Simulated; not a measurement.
Calculated with an electronic-structure code (gas phase, PBE0-D4/def2-TZVP geometries, no zero-point term in ΔE). CCSD(T)/CBS adds triple-zeta CCSD(T) − MP2 to the extrapolated MP2 energy (def2 sets, frozen cores). This one scheme is used for every species. Functionals use def2-TZVPP. One conformer a species, not always the lowest.

Consider the formal exchange of groups at a C–Si bond: `NC[SiH2][AlH2]` + `NCN` → `NCC(N)N` + `[AlH2][SiH3]`.

```json
{"level": "PBE0-D4", "ΔE (eV)": "-0.04"}
{"level": "ωB97X-V", "ΔE (eV)": "-0.08"}
{"level": "ωB97M-V", "ΔE (eV)": "-0.07"}
{"level": "MP2/def2-TZVPP", "ΔE (eV)": "-0.09"}
{"level": "MP2/def2-QZVPP", "ΔE (eV)": "-0.07"}
{"level": "SCS-MP2/def2-QZVPP", "ΔE (eV)": "-0.06"}
{"level": "HF/CBS(def2)", "ΔE (eV)": "-0.06"}
{"level": "MP2/CBS(def2)", "ΔE (eV)": "-0.06"}
```

What does CCSD(T)/CBS give? (An estimate is asked.)

The calculation gave: -0.07 eV. The listed levels differ from it by 0.03, -0.01, 0.00, -0.02, 0.00, 0.01, 0.01, 0.01 eV.

Largest T1 diagnostic among the species: 0.012.

CCSD(T)/CBS has its own doubt, a few kJ/mol and more with outer-core shells, so smaller differences from it don't rank the levels.

Wall times of runs on species here (7 to 14 atoms): PBE0-D4/def2-TZVPP single point (4 runs), 1.7 to 3.3 s each on 2 to 4 threads; PBE0-D4/def2-TZVP vibrational analysis (2 runs), 44 to 65 s each on 2 threads. They ran on Arm Neoverse V1 or Arm Neoverse V2 (where recorded). Some hosts were shared, and the program was a development build.
